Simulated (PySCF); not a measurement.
Electronic structure of Po²⁺ (polonium, charge +2) at the UHF level

Configuration: [Xe] 4f14 5d10 6s1 6p3, high-spin 5S determinant (an excited configuration). Computed with PySCF 2.14 in def2-QZVPPD with the def2 core potential (60 electrons) (8s7p5d4f1g, 91 functions), with a scalar-relativistic core potential.

```
Total energy             : -235.527747 hartree
One-electron energy      : -395.1954 hartree
Hartree (Coulomb) energy : 176.5101 hartree
Exchange energy          : -16.8425 hartree
⟨S²⟩                     : 6.0064
⟨L²⟩                     : 0.000
Sum of ⟨r⟩               : 28.43 bohr
Sum of ⟨r²⟩              : 47.29 bohr²
```

| shell | electrons | mean orbital energy (hartree) | rms radius, mean of both spins (bohr) |
| --- | --- | --- | --- |
| 5s α | 1 | -7.98663 | 0.875 |
| 5s β | 1 | -7.94301 | 0.875 |
| 5p α | 3 | -5.41910 | 0.988 |
| 5p β | 3 | -5.39070 | 0.988 |
| 5d α | 5 | -2.30392 | 1.25 |
| 5d β | 5 | -2.26379 | 1.25 |
| 6s α | 1 | -1.61099 | 2.14 |
| 6p α | 3 | -1.01717 | 2.57 |

Energies and moments cover only the electrons outside the core potential. Spin-orbit coupling, which splits the p, d and f shells strongly at this Z, is absent. Spin-orbit coupling is strong in this species (close to jj coupling), so the high-spin LS determinant is a model state, not a physical level.
